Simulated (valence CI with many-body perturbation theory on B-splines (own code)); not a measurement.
# Forbidden lines of Pa LXIX

Calculated by relativistic CI+MBPT: five valence electrons over a frozen Dirac-Fock core [Ar], radial functions for each j: 7 s, 7 p, 8 d, 6 f, 4 g, 1 h, with the one-electron correlation potential Σ1, the two-electron term Σ2, the three-electron term Σ3, Breit, model QED; selected CI, second order for the rest (own B-spline code, finite nucleus).

The last digits are not significant, and no measured levels were compared; by estimate large intervals hold to a few tenths of a per cent, small ones and those within an open d or f shell to about a per cent. The list stops below the first excitations out of the core. Only levels of the ground parity were solved; by the run's estimate the other parity begins above the list, which can be wrong where configurations are misplaced.

Lines 1 to 16 of 16 in falling wavelength, among levels below 2671000 cm⁻¹, chosen from the decays that carry over 1 % of a level's rate. Wavelengths and rates use the calculated energies. Electric multipoles are in the length gauge, E1 and E2 with the static RPA response of the core. Weak lines are less certain than strong ones. Lines between different terms over intervals too small for the method are left out, as are lines whose strength nearly cancels. The highest levels of a list are the least certain. Branching is blank where the lifetime is uncertain.

Levels are named by their leading jj configuration (3d3/2^4 stands for four electrons in 3d with j = 3/2), which in mixed levels can hold well under half, so a name can repeat and another be missing. Letters in brackets count levels of one name in rising energy.

```
λ vac (nm)                        Upper                        Lower  Type   A (s⁻¹)  Branch %
      3303     (3d3/2^3 3d5/2^2) J=11/2  (3d3/2^3 3d5/2^2) J=7/2 [a]    E2  6.87e-12          
     142.8      (3d3/2^3 3d5/2^2) J=9/2     (3d3/2^3 3d5/2^2) J=11/2    M1  2.32e+03      14.0
     136.9      (3d3/2^3 3d5/2^2) J=9/2  (3d3/2^3 3d5/2^2) J=7/2 [a]    M1  2.91e+03      17.5
     65.15      (3d3/2^3 3d5/2^2) J=1/2  (3d3/2^3 3d5/2^2) J=3/2 [a]    M1  5.84e+04      60.6
     43.03  (3d3/2^3 3d5/2^2) J=5/2 [b]  (3d3/2^3 3d5/2^2) J=5/2 [a]    M1  6.73e+04      10.7
     28.89  (3d3/2^3 3d5/2^2) J=3/2 [b]  (3d3/2^3 3d5/2^2) J=3/2 [a]    M1  6.51e+04       1.8
     20.60  (3d3/2^3 3d5/2^2) J=3/2 [b]  (3d3/2^3 3d5/2^2) J=5/2 [a]    M1  4.56e+04       1.3
     7.167  (3d3/2^3 3d5/2^2) J=5/2 [a]        (3d3/2^4 3d5/2) J=5/2    M1  7.84e+07     100.0
     6.639  (3d3/2^3 3d5/2^2) J=7/2 [a]        (3d3/2^4 3d5/2) J=5/2    M1  3.31e+07      99.9
     6.516  (3d3/2^3 3d5/2^2) J=3/2 [a]        (3d3/2^4 3d5/2) J=5/2    M1  7.07e+07     100.0
     6.332      (3d3/2^3 3d5/2^2) J=9/2        (3d3/2^4 3d5/2) J=5/2    E2  1.13e+04      68.5
     6.143  (3d3/2^3 3d5/2^2) J=5/2 [b]        (3d3/2^4 3d5/2) J=5/2    M1  5.09e+05      81.0
     6.143  (3d3/2^3 3d5/2^2) J=5/2 [b]        (3d3/2^4 3d5/2) J=5/2    E2  4.64e+04       7.4
     5.990  (3d3/2^3 3d5/2^2) J=7/2 [b]        (3d3/2^4 3d5/2) J=5/2    M1  2.14e+06      99.5
     5.924      (3d3/2^3 3d5/2^2) J=1/2        (3d3/2^4 3d5/2) J=5/2    E2  3.79e+04      39.4
     5.317  (3d3/2^3 3d5/2^2) J=3/2 [b]        (3d3/2^4 3d5/2) J=5/2    M1  3.43e+06      95.2
```

Run time: the calculation behind this took 84 s on one thread of Arm Neoverse V1. The host was shared with other jobs.
